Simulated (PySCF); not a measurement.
H$_{3}$BeN (SMILES [BeH][NH2]), singlet, at a GFN2-xTB geometry (such geometries of metal compounds can be far from the true shape); PBE0/6-31+G*, IEF-PCM(water) in PySCF.

A correct input:

The PySCF input:
```python
from pyscf import gto, scf, dft, solvent

mol = gto.Mole()
mol.atom = '''
    Be   -0.561192   -0.099375   -0.782642
    H    -1.305768   -0.213691   -1.804344
    N     0.316299    0.053418    0.438647
    H     1.049440   -0.563343    0.750398
    H     0.286999    0.800603    1.113987
'''
mol.basis = '6-31+g*'
mol.charge = 0
mol.spin = 0
mol.verbose = 3
mol.build()

mf = dft.RKS(mol)
mf.xc = 'pbe0'
mf = mf.PCM()
mf.with_solvent.method = 'IEF-PCM'
mf.with_solvent.eps = 78.3553
mf.kernel()
```

It converges to -71.22936 Eh.

Edit:
```diff
 mf = mf.PCM()
-mf.with_solvent.method = 'IEF-PCM'
+mf.with_solvent.method = 'IEFPCM-SMD'
 mf.with_solvent.eps = 78.3553
```

**Question.** Predict the outcome of the edited job.

**Answer.** The model's name is misspelt. The run stops with an error: `RuntimeError: Unknown implicit solvent model: IEFPCM-SMD`.

Edit:
```diff
 mf.with_solvent.method = 'IEF-PCM'
-mf.with_solvent.eps = 78.3553
+mf.with_solvent.eps = 'water'
 mf.kernel()
```

**Question.** What does the program do after this edit?

**Answer.** Eps was given the solvent's name. The run stops with an error: `TypeError: unsupported operand type(s) for -: 'str' and 'float'`.
